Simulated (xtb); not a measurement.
CI₃, SMILES I[C+](I)I, charge +1. All values are semi-empirical tight-binding results from xtb (GFN2-xTB unless named), good for trends rather than for accurate numbers. Coordinates come from a GFN2-xTB optimisation.

Optimised geometry:

Bonds (Å): C1–I2 2.048, C1–I3 2.048, C1–I4 2.048. Bond angles (°): I2–C1–I3 119.9, I2–C1–I4 119.9, I3–C1–I4 119.9.
Charge +1, spin multiplicity 1.

Computed properties:
* **point group as xtb finds it**: C3v
* **orbital gap**: 1.50 eV
* **zero-point energy**: 3.3 kcal/mol
* **G − E(el) at 298.15 K (modified RRHO)**: -17.8 kcal/mol
* **static polarisability (D4 model)**: 105.3 bohr³
* **solvation energy, GFN2-xTB/ALPB(water)**: -42.7 kcal/mol
* **solvation energy, GFN2-xTB/ALPB(ether)**: -46.4 kcal/mol

Task: Give the atomic charges and the Wiberg bond orders between heavy atoms. (An estimate is asked for; the answer gives what the named calculation found.)

Result: charges (e) C1 0.12, I2 0.29, I3 0.29, I4 0.29. Bond orders C1–I2 1.32, C1–I3 1.32, C1–I4 1.32.
